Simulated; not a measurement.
Reactions of `C[SiH2][TeH]`.

Program: an electronic-structure code. Geometries: PBE0-D4/def2-TZVP. ΔE: electronic, gas phase. CCSD(T)/CBS is the MP2 limit (def2-TZVPP, def2-QZVPP) plus CCSD(T) − MP2 in def2-TZVPP, frozen cores. This one scheme is used for every species, atoms too. No spin–orbit coupling; open shells (•) take unrestricted orbitals. Elements past krypton have def2 core potentials. Bonds to Te are less sure, by a few kJ/mol each and by 10 to 20 or more in all where they break to atoms, as the def2 sets lack core-valence functions. One conformer a species, not always the lowest.

Question: Order these by ΔE at CCSD(T)/CBS, lowest first. (An estimate is asked.)
A. `C[SiH2][TeH]` + `C[SiH2]O` → `O[SiH2]C[TeH]` + `C[SiH3]`
B. `C[SiH2][TeH]` + `N=C[SiH3]` → `N=C([SiH3])[TeH]` + `C[SiH3]`
C. `C[SiH2][TeH]` + H• → `C[SiH2][Te]`• + H₂
D. `C[SiH2][TeH]` + `F[C](F)F`• → `C[SiH2][Te]`• + trifluoromethane
E. `C[SiH2][TeH]` + `CCF` → `CC(F)[TeH]` + `C[SiH3]`
F. `C[SiH2][TeH]` + `S[SiH](Cl)Cl` → `C[SiH2]S[SiH](Cl)Cl` + H₂Te

Answer: D (-38.7 kcal/mol), C (-34.3 kcal/mol), F (-1.9 kcal/mol), B (+17.4 kcal/mol), A (+20.9 kcal/mol), E (+25.8 kcal/mol).

Largest T1 diagnostic: 0.014, for `F[C](F)F`•.

Wall times of runs on species here: PBE0-D4/def2-TZVP vibrational analysis (12 runs), 0.15 s to 2.1 min each. They ran on 2 to 4 threads of various AMD EPYC, Arm Neoverse and Intel Xeon processors (where recorded). Some shared hosts; development build.
